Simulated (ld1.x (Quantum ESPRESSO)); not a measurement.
plutonium, TM semilocal: configuration errors across variants

- Element: Pu (Z = 94)
- Generator: ld1.x (Quantum ESPRESSO) 7.5
- Type: norm-conserving Troullier–Martins (semilocal form)
- Functional: LDA (PZ)
- Relativity: scalar-relativistic
- Frozen core: [Xe] 4f14 5d10
- Valence charge: 16
- Reference configuration: 5f6 6s2 6p6 6d0 7s2 7p0
- Partial waves: 6s (bound): rc 1.40 bohr; 6d (bound, empty): rc 4.15 bohr; 5f (bound): rc 1.00 bohr; 6p (bound): rc 2.05 bohr
- Local potential: the p channel
- Core correction: none

Occupied shells without a wave of their own: 7s. They enter only through the test configuration that unscreens the potential.

All-electron excitation energies from the reference (eV): (1) 5f6 6s2 6p6 6d0 7s1 7p0 6.576; (2) 5f6 6s2 6p6 6d0 7s0 7p0 18.559; (3) 5f5 6s2 6p6 6d0 7s0 7p0 40.461; (4) 5f6 6s2 6p6 6d0 7s1.5 7p0 2.639; (5) 5f5 6s2 6p6 6d0 7s2 7p0 7.334; (6) 5f5 6s2 6p6 6d1 7s1 7p0 8.958; (7) 5f6 6s2 6p6 6d0 7s2 7p0 spin -4.050; (8) 5f6 6s2 6p6 6d0 7s1 7p0 spin 2.058.

Spin tests fill each open shell by Hund’s rule, majority spin first.

A semilocal file is local in each channel, so a ghost entry of none says nothing of the separable form that plane-wave codes build from it.

For the base: The 7s level has no wave, so the channel is fitted at the deeper level alone: the likely source of the large errors.

Tests that are not counted but printed errors over 1 eV. “base”: 5f6 6s2 6p6 6d0 7s1 7p1 (pseudo-atom not self-consistent, printed error -1246 eV). “wave 5f (bound): rc 1.00 bohr becomes 5f (bound): rc 0.66 bohr”: 5f6 6s2 6p6 6d0 7s1 7p1 (solver errors, printed error -1298 eV). “wave 5f (bound): rc 1.00 bohr becomes 5f (bound): rc 0.76 bohr”: 5f6 6s2 6p6 6d0 7s1 7p1 (solver errors, printed error -13.8 eV). “wave 5f (bound): rc 1.00 bohr becomes 5f (bound): rc 0.94 bohr”: 5f6 6s2 6p6 6d0 7s1 7p1 (solver errors, printed error -1238 eV). “wave 5f (bound): rc 1.00 bohr becomes 5f (bound): rc 1.06 bohr”: 5f6 6s2 6p6 6d0 7s1 7p1 (solver errors, printed error -1253 eV).

Errors AE − PS in meV (a dash: test not solved or not reliable):

```csv
change,(1),(2),(3),(4),(5),(6),(7),(8),bound ghosts
base,-80,-208,-266,-35,+56,-106,+4538,+4619,none
wave 5f (bound): rc 1.00 bohr becomes 5f (bound): rc 0.66 bohr,-80,-207,-222,-35,+90,-73,+4504,+4585,not determined
wave 5f (bound): rc 1.00 bohr becomes 5f (bound): rc 0.76 bohr,-80,-207,-244,-35,+73,-89,+4456,+4536,none
wave 5f (bound): rc 1.00 bohr becomes 5f (bound): rc 0.94 bohr,-80,-208,-262,-35,+59,-103,+4523,+4603,none
wave 5f (bound): rc 1.00 bohr becomes 5f (bound): rc 1.06 bohr,-80,-208,-268,-35,+55,-107,+4546,+4627,none
wave 5f (bound): rc 1.00 bohr becomes 5f (bound): rc 1.16 bohr,-81,-208,-270,-35,+53,-109,+4556,+4638,none
wave 5f (bound): rc 1.00 bohr becomes 5f (bound): rc 1.28 bohr,-81,-208,-272,-35,+52,-109,+4562,+4643,none
wave 5f (bound): rc 1.00 bohr becomes 5f (bound): rc 1.38 bohr,-81,-208,-272,-35,+52,-109,+4559,+4641,none
wave 5f (bound): rc 1.00 bohr becomes 5f (bound): rc 1.50 bohr,-81,-208,-273,-35,+53,-108,+4544,+4627,none
```

**Question.** Give the same row for: wave 5f (bound): rc 1.00 bohr becomes 5f (bound): rc 0.86 bohr.

**Answer.** -80, -208, -257, -35, +63, -99, +4501, +4582; bound ghosts: none. Not counted: 5f6 6s2 6p6 6d0 7s1 7p1 (solver errors, printed error -13.9 eV).

Time and hardware: 10 timed runs behind this needed 9 to 12 s of wall time each (median 10 s), on one thread (processor not recorded).
